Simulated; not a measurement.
`BNCOC` + `[OH][Cd][F]` → `C[O][Cd][F]` + `BNCO`  (substitution at a C–O bond)

Computed with an electronic-structure code on PBE0-D4/def2-TZVP structures; ΔE is electronic, products minus reactants. CBS: MP2 limit from def2 TZ/QZ plus the TZ coupled-cluster correction, frozen cores. DFT in def2-TZVPP. B3LYP here is the variant with VWN-RPA as its local correlation; programs differ in this. def2 core potentials past Kr. For Cd outer-core shells are correlated without core-valence functions, which leaves a few kJ/mol of doubt a bond. Each species was taken in one conformer, which may not be the lowest.

```
         level  ΔE (kcal/mol)  difference from CCSD(T)/CBS
     r2SCAN-D4            3.6                         -0.9
      B3LYP-D4            3.4                         -1.1
       ωB97X-V            3.9                         -0.6
           PBE            3.0                         -1.5
        r2SCAN            3.5                         -1.0
         B3LYP            3.3                         -1.2
MP2/def2-QZVPP            4.9                          0.4
  HF/CBS(def2)            3.7                         -0.8
 MP2/CBS(def2)            5.1                          0.6
CCSD/CBS(def2)            4.5                          0.0
   CCSD(T)/CBS            4.5                            0
```

Largest T1 diagnostic among the species: 0.018.

CCSD(T)/CBS has its own doubt, a few kJ/mol and more with outer-core shells, so smaller differences from it don't rank the levels.

Wall times of runs on species here (4 to 13 atoms): PBE0-D4/def2-TZVPP single point (4 runs), 1.6 to 7 s each; r2SCAN-D4/def2-TZVPP single point (4 runs), 2.8 to 11 s each; PBE0-D4/def2-TZVP relaxation (4 runs), 12 s to 2.4 min each; CCSD(T)/def2-TZVPP single point (4 runs), 13 s to 4 min each. They ran on 2 to 4 threads of Arm Neoverse V1 (where recorded). Some hosts were shared with other jobs. The program was a development build.
